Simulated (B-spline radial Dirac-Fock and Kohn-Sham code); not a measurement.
# EELS cross sections of the Rn N7 edge

System: the free radon atom in the configuration [Xe] 4f14 5d10 6s2 6p6. Calculated with a radial atomic solver, using the first Born approximation with generalised oscillator strengths from a Dirac-Hartree-Slater potential (longitudinal and transverse terms; continuum final states only, so no white lines or fine structure). The edge is taken at 238.0 eV (tabulated value).

Generalised oscillator strength df/dE of the whole subshell in 10⁻³ per eV, against momentum transfer:

```tsv
q (1/a₀)	30 eV above	100 eV above	150 eV above	200 eV above
0.0400	1.53	13.4	21.6	23.9
0.0695	1.53	13.4	21.6	23.9
0.121	1.55	13.4	21.6	23.9
0.210	1.59	13.3	21.5	23.8
0.365	1.71	13.2	21.3	23.7
0.634	2.04	12.7	20.7	23.2
1.10	2.91	11.6	19.1	21.8
1.91	4.44	9.08	14.9	17.9
3.33	4.50	5.30	7.80	9.95
5.78	1.46	1.65	2.10	2.59
10.0	0.207	0.262	0.339	0.419
17.5	0.0300	0.0336	0.0393	0.0459
30.3	0.00125	0.00136	0.00156	0.00178
```

As q goes to zero the values tend to the optical oscillator strength. At 200 eV above the edge the largest value on this grid is at q = 0.0400 per a₀; a free electron at rest would take up the loss of 438 eV at q = 5.67 per a₀, where the Bethe ridge forms once the loss is well above the edge energy.
